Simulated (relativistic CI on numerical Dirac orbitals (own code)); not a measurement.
## Slater and spin-orbit integrals, Pu²⁰⁺

Computed by Dirac-Coulomb-Breit CI, KLI orbitals optimised for each configuration, a model potential for QED, unscaled Slater integrals (own radial code, finite nucleus).

Slater integrals F^k, G^k are unscaled and averaged over j, outside the closed core [Kr] 4d10 4f14; ζ comes from projecting the Hamiltonian with its Breit term on Σ l·s of the shell.

- 5s²5p⁶5d⁶: F^2(5d,5d) = 137390, F^4(5d,5d) = 94803, ζ(5d) = 36741 cm⁻¹; <r>(5d) = 0.7644, <r^2>(5d) = 0.6562 (bohr units).
- 5s²5p⁶5d⁵5f: F^2(5d,5d) = 137500, F^4(5d,5d) = 94873, ζ(5d) = 36961, F^2(5d,5f) = 124440, F^4(5d,5f) = 84409, G^1(5d,5f) = 153850, G^3(5d,5f) = 98094, G^5(5d,5f) = 71377, ζ(5f) = 5033.6 cm⁻¹; <r>(5d) = 0.7635, <r^2>(5d) = 0.6548, <r>(5f) = 0.8718, <r^2>(5f) = 0.8609 (bohr units).
- 5s²5p⁵5d⁷: ζ(5p) = 372280, F^2(5d,5d) = 137500, F^4(5d,5d) = 94879, F^2(5p,5d) = 142770, G^1(5p,5d) = 176780, G^3(5p,5d) = 112770, ζ(5d) = 36961 cm⁻¹; <r>(5p) = 0.6838, <r^2>(5p) = 0.5235, <r>(5d) = 0.7635, <r^2>(5d) = 0.6549 (bohr units).

**Question.** Give the Racah parameters of the d shell in 5s²5p⁶5d⁶.

**Answer.** B = F²/49 − 5F⁴/441 = 1729 cm⁻¹ and C = 35F⁴/441 = 7524 cm⁻¹.

In this model ζ of a weakly bound d, f or g electron outside closed shells comes out too small, for d by up to a factor of two or three and at times with the wrong sign; that of an outer p electron is too small as well.

Averages of the first 10 configurations, taken without configuration mixing, which lowers the lowest level and can move excited configurations by several eV; other configurations of the list can lie among them:

| Configuration | Parity | States | Average energy above the lowest level (eV) |
| --- | --- | --- | --- |
| 5s²5p⁶5d⁶ | even | 210 | 21.3 |
| 5s²5p⁶5d⁵5f | odd | 3528 | 153.5 |
| 5s²5p⁵5d⁷ | odd | 720 | 162.3 |
| 5s²5p⁶5d⁵6s | even | 504 | 138.3 |
| 5s²5p⁴5d⁸ | even | 675 | 305.3 |
| 5s²5p⁶5d⁵5g | even | 4536 | 266.5 |
| 5s5p⁶5d⁷ | even | 240 | 282.4 |
| 5s²5p⁶5d⁵6p | odd | 1512 | 184.1 |
| 5s²5p⁶5d⁴6s² | even | 210 | 258.7 |
| 5s²5p⁶5d⁴5f6s | odd | 5880 | 271.9 |

Run time: the run behind this took 3.4 s of wall time on one thread (processor not recorded).
